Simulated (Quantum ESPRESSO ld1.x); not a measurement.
Input (ld1.x (Quantum ESPRESSO 7.5)):

```
 &input
    atom='Cf',
    iswitch=1,
    rel=1,
    dft='REVPBE',
    config='[Ar] 3d10 4s2 4p4 5s0 4d0',
    verbosity='high',
    prefix='ld1',
    max_out_wfc=37,
    file_charge='ld1.rho',
 /
```

It prints:

```
     Program LD1 v.7.5 starts

     --------------------------- All-electron run ----------------------------

     scalar relativistic calculation

     atomic number is 98.00
     dft =REVPBE   lsd =0 sic =0 latt =0  beta=0.20 tr2=1.0E-14
     Exchange-correlation= REVPBE
                           (   1   4   4   4   0   0   0)
     mesh =2149 r(mesh) =  99.38811 a.u. xmin = -8.00 dx = 0.00800
     1 Ry =  13.60569312 eV, c = 137.03599908

     n l     nl                  e(Ry)          e(Ha)          e(eV)
     1 0     1S 1( 2.00)  -10277.795915620   -5138.897957810-139836.5372087
     2 0     2S 1( 2.00)   -2204.403468222   -1102.201734111 -29992.4371079
     2 1     2P 1( 6.00)   -1839.584831161    -919.792415581 -25028.8266865
     3 0     3S 1( 2.00)    -770.774638832    -385.387319416 -10486.9232029
     3 1     3P 1( 6.00)    -669.820140789    -334.910070395  -9113.3672832
     3 2     3D 1(10.00)    -594.789140520    -297.394570260  -8092.5185188
     4 0     4S 1( 2.00)    -373.712734691    -186.856367346  -5084.6207844
     4 1     4P 1( 4.00)    -336.154172248    -168.077086124  -4573.6105096
     5 0     5S 1( 0.00)    -219.921988127    -109.960994064  -2992.1910815
     4 2     4D 1( 0.00)    -306.248907357    -153.124453679  -4166.7286528

     final scf error:  1.5E-15 reached in  27 iterations

     Etot =  -58814.787945 Ry,  -29407.393973 Ha, -800215.955879 eV

     Ekin =   72867.019151 Ry,   36433.509575 Ha,  991406.301353 eV
     Encl = -140376.719889 Ry,  -70188.359945 Ha,-1909922.572427 eV
     Eh   =    9434.495425 Ry,    4717.247712 Ha,  128362.849520 eV
     Exc  =    -739.582632 Ry,    -369.791316 Ha,  -10062.534324 eV

     normalization and overlap integrals

     s(1S/1S) =  1.000000  <r> =   0.0124  <r2> =    0.0002  r(max) =   0.0072
     s(1S/2S) = -0.063902
     s(1S/3S) = -0.028158
     s(1S/4S) = -0.015952
     s(1S/5S) = -0.010575
     s(2S/2S) =  1.000000  <r> =   0.0518  <r2> =    0.0032  r(max) =   0.0434
     s(2S/3S) = -0.018821
     s(2S/4S) = -0.010080
     s(2S/5S) = -0.006557
     s(2P/2P) =  1.000000  <r> =   0.0493  <r2> =    0.0030  r(max) =   0.0379
     s(2P/3P) = -0.013905
     s(2P/4P) = -0.007302
     s(3S/3S) =  1.000000  <r> =   0.1322  <r2> =    0.0200  r(max) =   0.1228
     s(3S/4S) = -0.007646
     s(3S/5S) = -0.004670
     s(3P/3P) =  1.000000  <r> =   0.1371  <r2> =    0.0218  r(max) =   0.1268
     s(3P/4P) = -0.006388
     s(3D/3D) =  1.000000  <r> =   0.1245  <r2> =    0.0180  r(max) =   0.1038
     s(3D/4D) = -0.004817
     s(4S/4S) =  1.000000  <r> =   0.2624  <r2> =    0.0775  r(max) =   0.2605
     s(4S/5S) = -0.003884
     s(4P/4P) =  1.000000  <r> =   0.2766  <r2> =    0.0867  r(max) =   0.2756
     s(5S/5S) =  1.000000  <r> =   0.4411  <r2> =    0.2178  r(max) =   0.4561
     s(4D/4D) =  1.000000  <r> =   0.2730  <r2> =    0.0853  r(max) =   0.2690

     ------------------------ End of All-electron run ------------------------
```

Run on one thread of a shared host, so times are rough (Intel(R) Xeon(R) Processor @ 2.60GHz): 0.71 s of CPU time, 0.76 s wall, 27 iterations on 2149 mesh points.
